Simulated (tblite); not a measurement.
Start geometry of `C(=C)/C=C/C#C[CH2]` [radical] from a force field or distance geometry (Å):
```
atom  x, y, z in Å
C1    -3.9110   -0.2662    0.5402
C2    -2.6060   -0.2587    0.0187
C3    -1.4729   -0.2666   -0.4026
C4    -0.1603   -0.2573   -0.9348
C5     0.8862    0.0978   -0.1653
C6     2.2401    0.1101   -0.6676
C7     3.2901    0.4778    0.0845
H8    -4.3115   -1.1458    1.0219
H9    -4.5295    0.6211    0.4615
H10   -0.0335   -0.5742   -1.9547
H11    0.7239    0.4023    0.8585
H12    2.4136   -0.1949   -1.6942
H13    3.1719    0.7868    1.1323
H14    4.2983    0.4675   -0.3256
```

Q: What comes out of this run: GFN2-xTB geometry optimisation, gas phase in tblite 0.8.0?

A: 
```
atom  x, y, z in Å
C1    -3.875   -0.322    0.498
C2    -2.635   -0.253    0.028
C3    -1.479   -0.190   -0.415
C4    -0.211   -0.111   -0.904
C5     0.903    0.078   -0.121
C6     2.215    0.176   -0.653
C7     3.315    0.369    0.092
H8    -4.077   -0.236    1.552
H9    -4.713   -0.465   -0.163
H10   -0.086   -0.202   -1.978
H11    0.782    0.159    0.951
H12    2.309    0.093   -1.729
H13    3.257    0.462    1.163
H14    4.294    0.442   -0.348
```

The energy falls by 0.503 eV over 102 L-BFGS steps, the largest force on an atom goes from 3.74 to 0.010 eV/Å, and the atoms move by 0.479 Å rms after alignment. The bond that changes most is C1–C2 (ends: carbon bonded to C and 2 H; carbon bonded to 2 C), which shortens by 0.077 Å. Bonds longer at the end by more than 0.005 Å: 3 of 13; shorter: 6. Among the angles that change most is C3–C4–C5, from 120.5° to 123.9°. Rotational constants go from 17917, 883.2, 846.6 to 19591, 888.1, 849.6 MHz. The orientation of the end geometry is arbitrary; only internal coordinates are fixed.

Its GFN2-xTB frequencies are all real (lowest 81 cm⁻¹).

One conformer stands for the species.

The numbers are calculated, not measured.

Wall time of the runs with 14 atoms in the input: GFN2-xTB geometry optimisation, 1.5 s; GFN2-xTB harmonic vibrations run, 1.6 s. They ran on one thread of Intel Xeon at 2.5 GHz. This isn't a like-for-like benchmark. The hosts were shared, so the times are rough.
